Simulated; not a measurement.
`N#CC(C#N)=C(C#N)C#N` + `[OH][GaH2]` → `N#C[O][GaH2]` + `N#CC=C(C#N)C#N`  (substitution at a C–C bond)

Program: an electronic-structure code. Geometries: PBE0-D4/def2-TZVP. ΔE: electronic, gas phase. CBS: MP2 limit from def2 TZ/QZ plus the TZ coupled-cluster correction, frozen cores. DFT in def2-TZVPP. B3LYP here is the variant with VWN-RPA as its local correlation; programs differ in this. For Ga outer-core shells are correlated without core-valence functions, which leaves a few kJ/mol of doubt a bond. Scalar relativity is left out up to krypton.

CCSD(T)/CBS gives +0.9 kcal/mol.

Task: Another level gave -1.4 kcal/mol. Which?
A. B3LYP/def2-TZVPP
B. PBE-QIDH/def2-TZVPP
C. HF/def2-TZVPP
D. BHLYP-D4/def2-TZVPP

Result: B. PBE-QIDH -1.4, B3LYP -2.8, BHLYP-D4 -4.1, HF/def2-TZVPP -9.2 kcal/mol.

Largest T1 diagnostic among the species: 0.015.

From r2SCAN to r2SCAN0 (25 % exact exchange), in def2-TZVPP and without D4, ΔE moves by −1.6 kcal/mol. The D4 term adds +1.1 kcal/mol with B3LYP and +0.7 kcal/mol with PBE0; it sums over pairs of atoms, weighted by their polarisabilities, and B3LYP, whose exchange is more repulsive, gets the larger term. At CCSD(T), def2-SVP lies −1.6 kcal/mol from the extrapolated value and def2-TZVPP −0.4 kcal/mol.

CCSD(T)/CBS has its own doubt, a few kJ/mol and more with outer-core shells, so smaller differences from it don't rank the levels.

Wall-clock times of runs on species here: PBE0-D4/def2-TZVP vibrational analysis (4 runs), 67 s to 3.1 min each. They ran on 2 to 4 threads of various AMD EPYC and Arm Neoverse processors (where recorded), plus one NVIDIA H100 GPU for one of the runs. Some shared hosts and GPUs; development build.
